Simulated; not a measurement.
Cu(C2H4)(vinyl) (C4H7Cu). Charge 0, multiplicity 1. Geometry r2SCAN-D4/def2-SVP, basis def2-TZVP.

Cartesian coordinates in Å:
```
Cu 0.205 0.198 0.123
C 2.026 -0.656 -0.276
C 1.713 0.243 -1.267
H 2.662 -0.372 0.571
H 1.816 -1.726 -0.389
H 1.242 -0.080 -2.203
H 2.089 1.273 -1.242
C -1.438 0.574 0.988
C -2.589 -0.079 0.724
H -1.530 1.361 1.758
H -2.654 -0.888 -0.019
H -3.540 0.151 1.232
```

| run | HOMO (eV) | LUMO (eV) |
| --- | --- | --- |
| A | -8.54 | 0.37 |
| B | -6.21 | -1.76 |
| C | -5.24 | -2.52 |
| D | -5.13 | -2.65 |

Q: The runs used PBE, PBE0, r2SCAN, ωB97X-V. Estimate which is which.

A: A ωB97X-V (range-separated); B PBE0 (25 % exact exchange); C r2SCAN (0 % exact exchange); D PBE (0 % exact exchange). Exact exchange lowers occupied and raises empty levels; among semilocal functionals meta-GGAs tend to open the gap a little, and such runs are hard to tell apart. The gap grows from 2.48 eV (PBE) to 8.91 eV (ωB97X-V).

Time and hardware: 4 timed runs behind this (inputs of 12 atoms) took 2.7 to 10 s of wall time each, on 2 threads of AMD EPYC 7R13. The hosts were shared, so the times are rough. The program was a development build.
